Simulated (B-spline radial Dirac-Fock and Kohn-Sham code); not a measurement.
Model: Dirac-Fock ΔSCF + Breit + QED. Program: a radial atomic solver. Free atoms and ions in their tabulated ground configurations, energies from the vacuum level.

Task: Order these levels by binding energy, lowest first.
A. Pb⁺ 5p3/2
B. Hs³⁺ 5f5/2
C. V⁺ 3p1/2
D. Er²⁺ 5s
E. Re⁵⁺ 5d
F. Db²⁺ 6p1/2

Result: C (54.68 eV), E (65.74 eV), D (75.19 eV), F (79.61 eV), B (85.10 eV), A (101.9 eV).

Values without a named source are computed, but for edge energies of neutral atoms, which are taken from tables.
